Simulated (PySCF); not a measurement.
Gas-phase reaction: 2 InF3 + 3 C4H8 (1-butene) ⇌ 2 InCH3 + 2 C3H8 + 2 C2HF3

Computed with PySCF and rigid-rotor harmonic-oscillator thermochemistry at 1 bar. † marks an energy on the PBE0/def2-TZVP geometry and frequencies. All species are closed-shell singlets. In: scalar-relativistic def2 core potential, no spin-orbit coupling. InCH3: computed as isolated molecules; such fragments, hydroxides, amides, oligomers or adducts are transient or little studied in the gas.

LDA/def2-TZVP† gives ΔH°(298 K) = 428 kJ.

### Question
What do PBE0/def2-SVP†, M06-2X/def2-TZVP†, HF/def2-TZVP† give?

### Answer
PBE0/def2-SVP†: 379 kJ; M06-2X/def2-TZVP†: 549 kJ; HF/def2-TZVP†: 542 kJ. For scale, ΔH°(298 K) is 428 kJ at this level, 534 kJ at ωB97M-V/def2-TZVP†, and runs from 371 to 609 kJ over the 17 levels computed.
